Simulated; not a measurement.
Species: Cf82+. Configuration: [Ne] 3s2 3p4. Calculated with a radial shooting solver on a logarithmic mesh with Libxc functionals: scalar-relativistic Kohn-Sham, PBE, spin-polarised, spherical densities, finite nucleus; open shells are filled with parallel spins first (spin-orbit coupling, left out, can overturn this in heavy ions); Fermi nuclear charge, rms radius 5.84 fm (estimated from 0.836 A^(1/3) + 0.57 fm).

Unscreened Slater integrals over Kohn-Sham orbitals (hartree). They are taken over the spin-up orbitals. Empty in this configuration: 3d.

\begin{tabular}{lr}
integral & value \\ \hline
F0(3p,3p) & 6.9454 \\
F2(3p,3p) & 3.4428 \\
F0(3p,3s) & 7.0066 \\
G1(3p,3s) & 4.5517 \\
F0(3p,2p) & 9.2085 \\
F2(3p,2p) & 2.3985 \\
G0(3p,2p) & 0.97989 \\
G2(3p,2p) & 1.0842 \\
F0(3p,3d) & 7.2459 \\
F2(3p,3d) & 3.4675 \\
G1(3p,3d) & 3.6488 \\
G3(3p,3d) & 2.4637 \\
F0(3s,3s) & 7.0876 \\
F0(3s,2p) & 9.2270 \\
G1(3s,2p) & 1.0005 \\
F0(3s,3d) & 7.3411 \\
G2(3s,3d) & 3.0390 \\
F0(2p,2p) & 18.695 \\
F2(2p,2p) & 8.7609 \\
F0(2p,3d) & 9.8155 \\
F2(2p,3d) & 3.0309 \\
G1(2p,3d) & 2.8989 \\
G3(2p,3d) & 1.6693 \\
F0(3d,3d) & 7.7937 \\
F2(3d,3d) & 4.0496 \\
F4(3d,3d) & 2.6253 \\
\end{tabular}

Derived for the open shells (J is the average intra-shell exchange parameter used in DFT+U). 3p: J = F2/5 = 0.6886 hartree.

The run behind this took 0.13 s (wall time) on one thread (processor not recorded).
